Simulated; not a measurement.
Reactions of CH8BFSi2, SMILES `B[SiH2][SiH2]CF`.

Isolated molecules relaxed with PBE0-D4/def2-TZVP; ΔE leaves out vibrations. CCSD(T)/CBS adds triple-zeta CCSD(T) − MP2 to the extrapolated MP2 energy (def2 sets, frozen cores). This one scheme is used for every species, atoms too. No spin–orbit coupling; open shells (•) take unrestricted orbitals. Spin–orbit coupling would lower the free atoms: a little for B, C, F, Si. Each species was taken in one conformer, which may not be the lowest. Close contacts that the SMILES don't draw, and that count in the energies: F···B 1.84 Å in `B[SiH2][SiH2]CF`.

Task: Order these by ΔE at CCSD(T)/CBS, lowest first. (An estimate is asked.)
A. `B[SiH2][SiH2]CF` → `B[SiH2][SiH](C)F`
B. `B[SiH2][SiH2]CF` + `O[SiH2]OBF` → `B[SiH2]OBF` + `O[SiH2][SiH2]CF`
C. `B[SiH2][SiH2]CF` + NH₃ → `BN` + `FC[SiH2][SiH3]`
D. `B[SiH2][SiH2]CF` + H₂O → `O[SiH2][SiH2]CF` + BH₃
E. `B[SiH2][SiH2]CF` + `OBF` → `B[SiH2]OBF` + `FC[SiH3]`
F. `B[SiH2][SiH2]CF` + H–F → `FC[SiH2][SiH2]F` + BH₃
G. `B[SiH2][SiH2]CF` + `SBS` → `BSBS` + `FC[SiH2][SiH3]`
H. `B[SiH2][SiH2]CF` → B• + C• + F• + 8 H• + 2 Si•

Result: A (-237.4 kJ/mol), C (-146.8 kJ/mol), F (-113.2 kJ/mol), G (-82.3 kJ/mol), D (-69.1 kJ/mol), E (-61.1 kJ/mol), B (+56.5 kJ/mol), H (+4210.3 kJ/mol).

Largest T1 diagnostic: 0.015, for `BSBS`.

Wall times of runs on species here (2 to 13 atoms): PBE0-D4/def2-TZVP relaxation (16 runs), 0.76 s to 1.9 min each; PBE0-D4/def2-TZVP vibrational analysis (13 runs), 0.8 s to 3.8 min each. They ran on 2 to 4 threads of various AMD EPYC, Arm Neoverse and Intel Xeon processors (where recorded). Some hosts were shared, and the program was a development build.
